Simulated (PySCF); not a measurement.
Delta-SCF ions had no search for a lower state. Excitations are Tamm–Dancoff values on a coarser integration grid. The basis has no diffuse functions, so Rydberg states are missing or too high.

# C$_{3}$H$_{4}$Cl$_{2}$, SMILES `CC=C(Cl)Cl` (charge 0, multiplicity 1)

Level of theory: M06-2X/def2-TZVP // B3LYP-D3(BJ)/def2-TZVP run with PySCF.

HOMO: -8.40 eV
dipole moment: 2.00 D
HOMO–LUMO gap: 9.06 eV
LUMO: 0.66 eV
S1 excitation (TDA): 6.19 eV
S1 oscillator strength: 0.000
brightest of the four lowest singlets (TDA): 7.11 eV
T1 excitation (TDA): 4.42 eV
S1–T1 gap (TDA): 1.78 eV
vertical ionisation energy (Delta-SCF): 9.47 eV
total energy: -1037.0887 Ha
cost: around 14 core-minutes (rough)

```xyz
9

C     -1.1853     0.2582     0.0962
C      0.0695    -0.5169    -0.1261
C      1.3091    -0.0512    -0.0500
Cl     1.7064     1.5930     0.3340
Cl     2.6951    -1.0575    -0.3319
H     -1.8146     0.2267    -0.7973
H     -0.9851     1.2987     0.3409
H     -1.7660    -0.1842     0.9102
H     -0.0290    -1.5668    -0.3760
```
Charge 0, spin multiplicity 1.
